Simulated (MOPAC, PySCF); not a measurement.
[Ta(OH)2(CH3)3], neutral singlet in the gas phase. 

Cartesian coordinates (Å):
```xyz
17

Ta    -0.0657     0.2038    -0.0960
O      0.7893     0.6036     1.5538
H      1.3004     1.2701     2.0352
O      0.0511     1.6310    -1.3686
H     -0.2025     1.8759    -2.2738
C     -0.7802    -1.8366     0.3733
H     -1.4436    -1.7977     1.2610
H      0.0859    -2.4807     0.6274
H     -1.3387    -2.3316    -0.4425
C     -2.2469     0.5328    -0.1564
H     -2.7964     0.0330     0.6610
H     -2.6444     0.1357    -1.1137
H     -2.4695     1.6178    -0.1226
C      1.1217    -0.9691    -1.5408
H      0.4700    -1.2546    -2.3929
H      1.5423    -1.9005    -1.1220
H      1.9512    -0.3538    -1.9424
```
Charge 0, spin multiplicity 1.

All levels are single points at this geometry (TPSS-D3(BJ)/def2-SVP); Pople sets use spherical d functions. Orbital energies aren't observables, and empty levels follow the basis.

SVWN5/6-31G* (LANL2DZ on Ta) in PySCF gives HOMO (eV) = -5.63.

Problem. Estimate the HOMO (eV) from each of these levels: B3LYP-D3(BJ)/def2-TZVP in PySCF; TPSSh-D3(BJ)/def2-TZVP in PySCF; B3LYP/6-311+G** (LANL2DZ on Ta) in PySCF; BP86/6-31G* (LANL2DZ on Ta) in PySCF; M06-2X/6-31G* (LANL2DZ on Ta) in PySCF; PBE/6-31G* (LANL2DZ on Ta) in PySCF; PM6 in MOPAC; PM7 in MOPAC.

Solution. 
```csv
level,HOMO (eV)
B3LYP-D3(BJ)/def2-TZVP in PySCF,-6.85
TPSSh-D3(BJ)/def2-TZVP in PySCF,-6.36
B3LYP/6-311+G** (LANL2DZ on Ta) in PySCF,-7.02
BP86/6-31G* (LANL2DZ on Ta) in PySCF,-5.67
M06-2X/6-31G* (LANL2DZ on Ta) in PySCF,-8.18
PBE/6-31G* (LANL2DZ on Ta) in PySCF,-5.57
PM6 in MOPAC,-7.17
PM7 in MOPAC,-7.40
```
